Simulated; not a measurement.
Q: These are the eigenvalues of the occupied orbitals of an atom or ion with whole-number occupations (eV). Calculated with a radial shooting solver on a logarithmic mesh with Libxc functionals: scalar-relativistic Kohn-Sham, PW91, spin-unpolarised, spherical densities, point nucleus.

orbital  eigenvalue
1s        -150546.2
2s        -29378.95
2p        -23317.58
3s        -7695.215
3p        -6053.787
3d        -4870.177
4s        -2115.757
4p        -1583.027
4d        -1131.936
4f        -681.7454
5s        -536.1256
5p        -364.0953
5d        -207.4296
6s        -119.2456
6p         -76.4917
5f         -63.4111
7p         -28.4425

Which element is it, and in what charge state? The configuration may be excited.

A: Z = 102, nobelium, charge +4: No4+ in [Rn] 5f11 7p1. The list shows which subshells hold electrons but not how many an open one holds; the 1s level, -5532.5 hartree, gives Z - s = 105.2 by -(Z - s)^2/2, which with screening and relativity narrows Z to a few neighbours, and the depths of the outer levels then fix element, charge and occupations together.

Time and hardware: the run behind this took 0.29 s of wall time on one thread of Arm Neoverse N1. The host was shared, so the time is rough.
